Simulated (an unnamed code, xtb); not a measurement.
C5H11NO: 7 structures ranked

7 gas-phase structures of C5H11NO, from a drawn sample of its isomers (lower ones may exist). Each was relaxed with GFN2-xTB; where two conformers were screened, the lower at r2SCAN-D4/def2-SVP is listed:

A. `CC(C)(C)C(N)=O`, a singlet
B. `CCNC(=O)CC`, a singlet
C. `CCCCC(N)=O`, a singlet
D. `CCCC(=O)NC`, a singlet
E. `CCN(C)C(C)=O`, a singlet
F. `CC(C)N(C)C=O`, a singlet
G. `CCC/N=C/OC`, a singlet

Q: Which do you expect lowest at r2SCAN-D4/def2-SVP, and how would the others follow?

A: Calculated order at r2SCAN-D4/def2-SVP: A (0.0), C (1.3), B (3.6), D (4.8), E (10.2), F (12.1), G (33.5) kcal/mol.

Energies above the lowest of each column, in kcal/mol; the last columns are at PBE0-D3(BJ)/def2-SVP geometries and were run for some of them only (a dash: not run or not comparable):

```tsv
structure	GFN2-xTB	HF/STO-3G	r2SCAN-D4/def2-SVP	PBE0-D3(BJ)/def2-SVP	CCSD(T)/def2-SVP + ΔMP2/def2-TZVPP
A	3.7	3.2	0.0	0.0	0.0
C	5.8	1.8	1.3	0.5	2.0
B	2.7	0.0	3.6	2.8	5.7
D	4.2	2.6	4.8	4.0	7.0
E	0.0	3.4	10.2	9.5	12.0
F	2.8	7.0	12.1	11.3	13.5
G	18.8	12.2	33.5	–	–
```

CCSD(T)/def2-SVP + ΔMP2/def2-TZVPP puts A lowest of those it was run on; GFN2-xTB picks E, HF/STO-3G picks B. Some further structures that were screened fall inside this span and aren't listed. Flexible structures stand in one conformer each, not always the lowest. Frequencies (GFN2-xTB) were run for A, B, C, D, E, F alone. ΔMP2 is the change of the MP2 energy from the smaller to the larger basis.

Over these structures GFN2-xTB departs from r2SCAN-D4/def2-SVP by 6.4 kcal/mol on average once a common shift is removed. The r2SCAN-D4/def2-SVP energy: about 2 s on a shared host (unnamed code).

Hardware used for the timed runs behind this: 4 threads of Arm Neoverse V1. The machines were shared with other jobs. The unnamed code was a development build.
